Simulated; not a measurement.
Values are calculated unless marked as measured or tabulated.
Coulomb parameter of the 3d shell of the cobalt ion Co3+ in the model configuration [Ar] 3d5 4s1, as a second difference U = [E(n + 0.25) + E(n - 0.25) - 2 E(n)] / (0.25)^2 with all orbitals relaxed. "Bare": the charge of the atom changes with n. "Screened": the 4s shell takes up the change at fixed total charge, which measures U(3d,3d) + U(4s,4s) - 2 U(3d,4s). Code: a radial shooting solver on a logarithmic mesh with Libxc functionals. Model: scalar-relativistic Kohn-Sham, LDA (Slater exchange, Perdew-Wang correlation), spin-unpolarised, spherical densities, finite nucleus; Fermi nuclear charge, rms radius 3.7875 fm. Estimate both.

Answer. U(bare) = 20.704 eV, U(screened by 4s) = 5.298 eV, against the Slater integral F0(3d,3d) = 28.048 eV with frozen orbitals.

Time and hardware: 5 timed runs behind this took 0.08 s of wall time each, on one thread (processor not recorded).
